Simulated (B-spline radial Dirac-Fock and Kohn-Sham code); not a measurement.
Method: Dirac-Fock (average of configuration) total-energy differences with a finite nucleus, the Breit interaction including its frequency dependence, and self-energy and vacuum-polarisation corrections. Computed with an atomic code on a B-spline grid. Correlation and solid-state effects are left out.

Question: An atom or ion in its tabulated ground configuration has these computed binding energies (the last is its least bound level). Which is it?

| level | binding energy (eV) |
| --- | --- |
| K | 5535.5 |
| L1 | 1031.2 |
| L2,3 | 950.9 |

Answer: Ti¹⁴⁺: Z = 22 with 8 electrons, [He] 2s2 2p4. The hydrogen-like estimate √(E/Ry) = 20.2 for the K level lies 1.8 below Z; the outermost level, at 950.9 eV, points to the charge.

Question: An atom or ion in its tabulated ground configuration has these computed binding energies (the last is its least bound level). Which is it?

```tsv
level	binding energy (eV)
L1	23620.7
L3	18797.6
M2	6531.0
M5	4825.5
N2	2431.0
N3	2172.3
N6,7	1498.3
```

Answer: Np³⁵⁺: Z = 93 with 58 electrons, [Kr] 4d10 4f12.

Question: Identify the element and charge state from the binding energies below (tabulated ground configuration; the least bound level is included).

| level | binding energy (eV) |
| --- | --- |
| K | 33545.3 |
| L1 | 7451.8 |
| L2,3 | 7024.8 |

Answer: Sb⁴²⁺: Z = 51 with 9 electrons, [He] 2s2 2p5. The hydrogen-like estimate √(E/Ry) = 49.7 for the K level lies 1.3 below Z (screening lowers it, relativity raises it); the outermost level, at 7024.8 eV, points to the charge.

Question: An atom or ion in its tabulated ground configuration has these computed binding energies (the last is its least bound level). Which is it?

| level | binding energy (eV) |
| --- | --- |
| K | 18019.7 |
| L1 | 3881.0 |
| L2,3 | 3683.1 |

Answer: Sr³⁰⁺: Z = 38 with 8 electrons, [He] 2s2 2p4. The hydrogen-like estimate √(E/Ry) = 36.4 for the K level lies 1.6 below Z; the outermost level, at 3683.1 eV, points to the charge.

Question: An atom or ion in its tabulated ground configuration has these computed binding energies (the last is its least bound level). Which is it?

```csv
level,binding energy (eV)
2p1/2,17005.5
3p1/2,4226.6
3d5/2,3007.7
4p1/2,1127.2
4f7/2,420.3
5p1/2,352.2
5d,237.4
```

Answer: At¹²⁺: Z = 85 with 73 electrons, [Xe] 4f14 5d5.
